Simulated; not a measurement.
`CC[O][InH2]` → `[CH2]` (triplet) + `C[O][InH2]` at 600 K and 1 bar (formal loss of a carbene).

Program: an electronic-structure code. Geometries: PBE0-D4/def2-TZVP. ΔE: electronic, gas phase. CBS: MP2 limit from def2 TZ/QZ plus the TZ coupled-cluster correction, frozen cores. This one scheme is used for every species. Triplets are unrestricted, without spin–orbit coupling. def2 core potentials past Kr. For In outer-core shells are correlated without core-valence functions, which leaves a few kJ/mol of doubt a bond. One conformer a species, not always the lowest.

| species | CCSD(T)/CBS energy (Eh) | H − E (kJ/mol) | S (J/(mol·K)) |
| --- | --- | --- | --- |
| `CC[O][InH2]` | -345.28422 | 273.4 | 440.3 |
| `[CH2]` (triplet) | -39.09499 | 66.5 | 220.8 |
| `C[O][InH2]` | -306.01914 | 186.3 | 386.5 |

H − E and S are ideal-gas, rigid-rotor, harmonic terms from PBE0-D4/def2-TZVP, for one conformer and one mirror image of each species, with the whole ground term of open shells counted as degenerate. 1 Eh = 2625.50 kJ/mol, R = 8.31446 J/(mol·K).

Q: By hand: ΔE, ΔH, ΔS and ΔG.

A: ΔE = (-39.09499) + (-306.01914) − (-345.28422) = 0.17009 Eh = 446.6 kJ/mol. Δ(H − E) = 66.5 + 186.3 − 273.4 = -20.6, so ΔH = 426.0 kJ/mol. ΔS = 220.8 + 386.5 − 440.3 = 167.0 J/(mol·K). ΔG = 426.0 − 600 × (167.0)/1000 = 325.8 kJ/mol.

Q: By hand: the equilibrium constant, and the temperature at which ΔG would vanish if ΔH and ΔS stayed fixed.

A: log₁₀ K = −ΔG/(RT ln 10) = -28.4. ΔG = 0 at ΔH/ΔS = 2551 K, far beyond where these terms or the molecules hold.

The number of gas molecules changes by +1, which sets the sign of ΔS. A doubt of 5 kJ/mol in ΔE shifts log₁₀ K by 0.4 here. Other conformers and mirror images would add mixing entropy, several J/(mol·K) or more a flexible species. Modes under 60 cm⁻¹, often nearly free rotors, make the harmonic entropy too high. A triplet takes part, so the spin changes. These are equilibria of isolated gas molecules and say nothing of rates. Largest T1 diagnostic: 0.017 (customary marks: 0.02 for closed shells, 0.045 for open ones).

Wall times of runs on species here (3 to 11 atoms): PBE0-D4/def2-TZVP relaxation (3 runs), 2.4 to 29 s each; PBE0-D4/def2-TZVP vibrational analysis (3 runs), 1.9 s to 5.3 min each. They ran on 2 to 4 threads of AMD EPYC 7R13 or Arm Neoverse V2 (where recorded). Some hosts were shared with other jobs. The program was a development build.
